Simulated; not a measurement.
Db+, 104 electrons, occupied as [Rn] 5f14 6d(up 1.5, down 1.5) 7s(up 0.5, down 0.5) (fractional occupations, a model configuration).

All-electron calculation, scalar-relativistic Kohn-Sham, SCAN, spin-polarised, spherical densities, finite nucleus; meta-GGA in the generalised Kohn-Sham scheme; Fermi nuclear charge, rms radius 5.96 fm (estimated from 0.836 A^(1/3) + 0.57 fm). Program: a radial shooting solver on a logarithmic mesh with Libxc functionals.

Energy parts (eV):
part                       energy
total                 -1073590.12
kinetic                1351377.45
electron-nucleus      -2798311.96
Hartree                 389790.55
exchange-correlation    -16446.16

Orbitals (lengths in bohr, moments of r in powers of bohr; r(max) is where P^2 peaks; r(90%) holds 90 % of the orbital's charge):
| orbital | occ. | eigenvalue (eV) | <r^4> | r(max) | r(90%) |
|---|---|---|---|---|---|
| 1s | 2 | -161795.7 | 9.320e-08 | 0.006211 | 0.0208 |
| 2s | 2 | -31980.49 | 0.00001184 | 0.03877 | 0.0730 |
| 2p | 6 | -25060.62 | 0.00001276 | 0.03475 | 0.0742 |
| 3s | 2 | -8429.373 | 0.0004171 | 0.1110 | 0.177 |
| 3p | 6 | -6557.959 | 0.0005655 | 0.1174 | 0.192 |
| 3d | 10 | -5256.909 | 0.0004490 | 0.09695 | 0.181 |
| 4s | 2 | -2326.275 | 0.007925 | 0.2463 | 0.367 |
| 4p | 6 | -1717.561 | 0.01199 | 0.2699 | 0.408 |
| 4d | 10 | -1219.372 | 0.01468 | 0.2725 | 0.431 |
| 4f | 14 | -733.5749 | 0.01417 | 0.2318 | 0.428 |
| 5s | 2 | -563.7131 | 0.1232 | 0.4965 | 0.726 |
| 5p | 6 | -366.3759 | 0.2134 | 0.5610 | 0.834 |
| 5d | 10 | -190.8878 | 0.3920 | 0.6203 | 0.973 |
| 5f | 14 | -30.8003 | 1.814 | 0.7201 | 1.40 |
| 6s | 2 | -90.2434 | 2.813 | 1.026 | 1.59 |
| 6p | 6 | -44.2967 | 7.916 | 1.253 | 2.06 |
| 6d | 3 | -9.9354 | 71.20 | 1.782 | 3.58 |
| 7s | 1 | -12.8708 | 136.7 | 2.547 | 4.23 |

The highest occupied level is 6d at -9.935 eV. The electron density at the nucleus is 2.136e+07 e/bohr^3 (large components only).

The run behind this took 0.29 s on one thread (processor not recorded).
